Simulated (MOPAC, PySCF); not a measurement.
The same groups moved round the core (quinoline silyl). Isolated molecules, 0 K electronic values unless said otherwise. Strings in code marks are SMILES.

Quantity: electronic energy of isomers of C9H9NSi relative to `[SiH3]c1cccc2cccnc12`, in kJ/mol. Semi-empirical values (MOPAC) are differences of heats of formation.

Level 1: B3LYP/6-311+G** // PBE-D3(BJ)/def2-SVP (PySCF)
Level 2: PBE/6-31G* // PBE-D3(BJ)/def2-SVP (PySCF)
Level 3: AM1 // PBE-D3(BJ)/def2-SVP (MOPAC)
Level 4: PM7 // PBE-D3(BJ)/def2-SVP (MOPAC)

```json
[
 {"species": "`[SiH3]c1cnc2ccccc2c1`", "level 1": "…", "level 2": "10.39", "level 3": "-5.65", "level 4": "9.56"},
 {"species": "`[SiH3]c1cccc2ncccc12`", "level 1": "10.76", "level 2": "…", "level 3": "7.39", "level 4": "21.94"},
 {"species": "`[SiH3]c1ccc2ncccc2c1`", "level 1": "…", "level 2": "12.00", "level 3": "-2.52", "level 4": "13.16"}
]
```

Q: What belongs in the gaps?

A: 
- `[SiH3]c1cnc2ccccc2c1`, level 1: 5.87
- `[SiH3]c1cccc2ncccc12`, level 2: 13.38
- `[SiH3]c1ccc2ncccc2c1`, level 1: 7.30
